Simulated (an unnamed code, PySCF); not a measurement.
System: C3H4N2, charge 0, singlet. C3H4N2 (SMILES c1cn[nH]c1).
B3LYP-D3(BJ)/def2-TZVP minimum from the unnamed code:
```
C
N 1 1.3538
H 2 1.0047 1 127.82
N 2 1.3442 3 119.07 1 180.00
C 4 1.3274 2 104.37 3 -180.00
H 1 1.0766 2 122.01 3 0.00
C 1 1.3768 6 131.82 2 180.00
H 7 1.0758 1 127.18 6 0.00
H 5 1.0780 4 119.69 2 -180.00
```

Total energies in hartree (unnamed code). UHF or UKS for unpaired electrons; spin-orbit terms are left out. Cores are frozen in correlated methods. No relativity. Where a partner has so few electrons that a lower coupled-cluster level is exact, that level stands in.

```tsv
species	HF/cc-pVTZ	CCSD(T)/cc-pVTZ	HF/cc-pVQZ	CCSD(T)/cc-pVQZ	CCSD(T)/cc-pVDZ	CCSDT(Q)/cc-pVDZ
1: C3H4N2 (SMILES c1cn[nH]c1)	-224.87334	-225.81491	-224.88877	-225.88207	-225.59352	-225.59643
2: C (triplet)	-37.69157	-37.78076	-37.69331	-37.78654	-37.76038	-37.76071
3: N (quartet)	-54.40069	-54.51471	-54.40372	-54.52482	-54.47850	-54.47866
4: H (doublet)	-0.49981	-0.49981	-0.49995	-0.49995	-0.49928	-0.49928
```

Q: Work out the enthalpy of formation at 298 K (by atomisation, with rigid-rotor harmonic-oscillator terms from PySCF's Hessian at B3LYP-D3(BJ)/def2-TZVP and the atoms' measured values of the G2/97 table; no spin-orbit terms) in kcal/mol: take Hartree-Fock from cc-pVQZ, extrapolate the CCSD(T) correlation energy as X^-3 (X = 3, 4), and add CCSDT(Q) - CCSD(T) in cc-pVDZ. The further terms named in the bracket sum to +1.56527 hartree. 1 hartree = 627.51 kcal/mol.

A: 
Species 1: correlation (64·(-0.99330) - 27·(-0.94157))/37 = -1.03105; step -0.00291; E1 = -224.88877 + (-1.03105) + (-0.00291) = -225.92273
Species 2: correlation (64·(-0.09323) - 27·(-0.08919))/37 = -0.09618; step -0.00033; E2 = -37.69331 + (-0.09618) + (-0.00033) = -37.78982
Species 3: correlation (64·(-0.12110) - 27·(-0.11402))/37 = -0.12627; step -0.00016; E3 = -54.40372 + (-0.12627) + (-0.00016) = -54.53015
Species 4: correlation (64·(0.00000) - 27·(0.00000))/37 = 0.00000; step +0.00000; E4 = -0.49995 + (0.00000) + (+0.00000) = -0.49995
+1·E1 -3·E2 -2·E3 -4·E4 +1.56527 = 0.07210 hartree = 45.2 kcal/mol. Measured: 42.9 kcal/mol, 179.4 kJ/mol (CRC Handbook, as tabulated in the package chemicals); atomic spin-orbit terms, which the calculations lack, would raise the computed values. The composite differs from it by +2.4 kcal/mol; core, relativistic and spin-orbit terms are not in it.
